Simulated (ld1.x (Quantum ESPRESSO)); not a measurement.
u(r) = r·R(r): atom against pseudo-atom (At (Z = 85))

Columns: radius, all-electron u(r) and pseudo u(r) of the 6p shell (level -23.07 eV) of astatine in the configuration [Xe] 4f14 5d10 6s2 6p3; PBE, scalar-relativistic, TM scheme, ld1.x (Quantum ESPRESSO) 7.5.

```
r (bohr)  all-electron  pseudo
   0.110       -0.1640  0.0025
   0.220        0.1101  0.0100
   0.330        0.2310  0.0229
   0.440        0.0109  0.0416
   0.550       -0.2380  0.0666
   0.660       -0.3668  0.0988
   0.770       -0.3634  0.1388
   0.880       -0.2654  0.1873
   0.990       -0.1161  0.2444
   1.100        0.0506  0.3096
   1.210        0.2127  0.3813
   1.320        0.3578  0.4565
   1.430        0.4802  0.5312
   1.540        0.5783  0.6009
   1.650        0.6528  0.6610
   1.760        0.7057  0.7079
   1.870        0.7397  0.7401
   1.980        0.7574  0.7575
   2.090        0.7614  0.7614
   2.200        0.7542  0.7542
   2.310        0.7381  0.7381
   2.420        0.7150  0.7150
   2.530        0.6867  0.6867
   2.640        0.6546  0.6546
   2.750        0.6201  0.6201
   2.860        0.5840  0.5840
```

Q: How many radial nodes do the two functions have?

A: The all-electron 6p function has n − l − 1 = 4 (the table is too coarse to show those close to the nucleus); the pseudo-wave has 0, since the states of the same l below it are removed with the core.

Q: At about which radius was the pseudo-wave matched?

A: 2.20 bohr. The columns agree to 0.0005 from 1.87 bohr on; several derivatives are matched, so the curves merge somewhat inside the radius.

Q: Where does each function peak?

A: Outermost all-electron maximum near 2.09 bohr, pseudo maximum near 2.09 bohr (to the table’s step).

Q: Is the pseudo-wave norm-conserving?

A: Yes: the TM scheme keeps the norm inside the radius equal to the all-electron one, which fixes the energy derivative of the logarithmic derivative at the level.

Cost: the calculation behind this took 1.8 s of wall time on one thread (processor not recorded).
